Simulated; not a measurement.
Species: Dy IX. Configuration: [Kr] 4d10 4f8 5s2 5p2. Method: scalar-relativistic Kohn-Sham, exchange-only LDA, spin-polarised, spherical densities, point nucleus; open shells are filled with parallel spins first (spin-orbit coupling, left out, can overturn this in heavy ions); computed with a radial shooting solver on a logarithmic mesh with Libxc functionals.

Unscreened Slater integrals over Kohn-Sham orbitals (eV). They are taken over the spin-up orbitals. Empty in this configuration: 5d.

\begin{tabular}{lr}
integral & value \\ \hline
F0(4f,4f) & 34.585 \\
F2(4f,4f) & 16.796 \\
F4(4f,4f) & 10.608 \\
F6(4f,4f) & 7.6513 \\
F0(4f,5p) & 22.328 \\
F2(4f,5p) & 7.8945 \\
G2(4f,5p) & 3.6405 \\
G4(4f,5p) & 2.9748 \\
F0(4f,5s) & 24.167 \\
G3(4f,5s) & 4.1999 \\
F0(4f,4d) & 37.189 \\
F2(4f,4d) & 18.118 \\
F4(4f,4d) & 11.628 \\
G1(4f,4d) & 21.274 \\
G3(4f,4d) & 13.462 \\
G5(4f,4d) & 9.5457 \\
F0(4f,5d) & 19.317 \\
F2(4f,5d) & 5.8282 \\
F4(4f,5d) & 3.0153 \\
G1(4f,5d) & 2.3854 \\
G3(4f,5d) & 2.1932 \\
G5(4f,5d) & 1.7457 \\
F0(5p,5p) & 18.686 \\
F2(5p,5p) & 10.214 \\
F0(5p,5s) & 19.573 \\
G1(5p,5s) & 13.333 \\
F0(5p,4d) & 23.020 \\
F2(5p,4d) & 7.0385 \\
G1(5p,4d) & 2.0325 \\
G3(5p,4d) & 2.0111 \\
F0(5p,5d) & 16.904 \\
F2(5p,5d) & 8.8739 \\
G1(5p,5d) & 10.825 \\
G3(5p,5d) & 6.8634 \\
F0(5s,5s) & 20.659 \\
F0(5s,4d) & 25.036 \\
G2(5s,4d) & 2.8039 \\
F0(5s,5d) & 17.488 \\
G2(5s,5d) & 7.5744 \\
F0(4d,4d) & 40.605 \\
F2(4d,4d) & 20.643 \\
F4(4d,4d) & 13.821 \\
F0(4d,5d) & 19.796 \\
F2(4d,5d) & 5.0447 \\
F4(4d,5d) & 2.3441 \\
G0(4d,5d) & 1.2325 \\
G2(4d,5d) & 1.5039 \\
G4(4d,5d) & 1.2547 \\
F0(5d,5d) & 15.643 \\
F2(5d,5d) & 8.4611 \\
F4(5d,5d) & 5.7940 \\
\end{tabular}

Derived for the open shells (J is the average intra-shell exchange parameter used in DFT+U). 4f: F4/F2 = 0.632, F6/F2 = 0.456, J = (286 F2 + 195 F4 + 250 F6)/6435 = 1.365 eV. 5p: J = F2/5 = 2.043 eV.

Timing: the calculation behind this took 0.28 s on one thread (processor not recorded).
